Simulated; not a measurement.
Cartesian coordinates in Å:
```
Cl -1.7111 -0.7597 1.0468
C -0.3218 0.3656 0.8468
O 0.4091 0.1474 -0.2943
Si 0.2172 -0.9753 -1.5022
Cl 1.8502 -0.3697 -2.6549
H -0.7492 1.3675 0.8318
H 0.3056 0.2242 1.7260
```

The species carries charge 0 and has multiplicity 1. The bonds changed during the relaxation, so this is another structure than the one it started from.

(1) List the ωB97M-V/def2-TZVPP orbital energies in eV. (Best estimate.)

## Answers

(1) Computed: Occupied: -2772.28, -2771.69, -1808.68, -527.28, -285.05, -262.65, -262.10, -200.17, -199.98, -199.96, -199.55, -199.48, -199.45, -149.48, -103.64, -103.58, -103.51, -32.67, -26.73, -25.58, -22.19, -17.92, -17.05, -16.30, -14.56, -12.99, -12.82, -11.85, -11.73, -11.43, -11.11, -9.47. Lowest empty: -0.10, 1.92, 2.67, 3.03, 3.26, 4.20, 5.07, 5.85.

Wall-clock times of runs on this molecule (7 atoms): B97M-V/def2-TZVPP single point, 14 s; wB97M-V/def2-TZVPP single point, 18 s. They ran on 2 threads of Arm Neoverse V1. The hosts were shared, so the times are rough. The program was a development build.
